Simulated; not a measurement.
U III, 90 electrons, occupied as [Rn] 5f4.

Method: Dirac Kohn-Sham, PBE, spin-unpolarised, spherical densities, finite nucleus; open shells fill j = l - 1/2 first; Fermi nuclear charge, rms radius 5.8571 fm; computed with a radial shooting solver on a logarithmic mesh with Libxc functionals.

Energy parts (eV):
total: -763667.77
kinetic: 933754.03
electron-nucleus: -1968592.16
Hartree: 284186.45
exchange-correlation: -13016.10

Orbitals (lengths in bohr, moments of r in powers of bohr):
orbital	occ.	eigenvalue (eV)	<r^4>	small-component weight
1s1/2	2	-115654.1	1.964e-07	1.27e-01
2s1/2	2	-21608.36	0.00002664	3.00e-02
2p1/2	2	-20859.27	0.00001520	3.02e-02
2p3/2	4	-17032.53	0.00002871	2.55e-02
3s1/2	2	-5460.545	0.0009472	1.03e-02
3p1/2	2	-5114.809	0.0008020	1.03e-02
3p3/2	4	-4233.170	0.001275	8.89e-03
3d3/2	4	-3677.156	0.0008070	8.79e-03
3d5/2	6	-3498.203	0.0009216	8.44e-03
4s1/2	2	-1397.141	0.01924	3.73e-03
4p1/2	2	-1240.361	0.01957	3.64e-03
4p3/2	4	-1010.554	0.02984	3.11e-03
4d3/2	4	-758.5827	0.03136	2.90e-03
4d5/2	6	-716.2984	0.03525	2.77e-03
4f5/2	6	-385.2221	0.03778	2.43e-03
4f7/2	8	-374.2096	0.04000	2.38e-03
5s1/2	2	-316.4332	0.3505	1.20e-03
5p1/2	2	-255.4951	0.4220	1.10e-03
5p3/2	4	-201.3071	0.6512	9.21e-04
5d3/2	4	-111.7878	1.130	7.27e-04
5d5/2	6	-103.7906	1.290	6.87e-04
5f5/2	4	-13.4439	20.57	2.75e-04
5f7/2	0	-12.6812	24.28	2.59e-04
6s1/2	2	-57.5209	8.877	2.82e-04
6p1/2	2	-40.2711	14.68	2.22e-04
6p3/2	4	-31.7801	25.20	1.70e-04

The highest occupied level is 5f5/2 at -13.444 eV. Summed over all electrons, <r^2> = 58.29 bohr^2, which gives a Langevin (diamagnetic) susceptibility term of -46.2 x 10^-6 cm^3/mol.

Cost: the calculation behind this took 0.22 s (wall time) on one thread (processor not recorded).
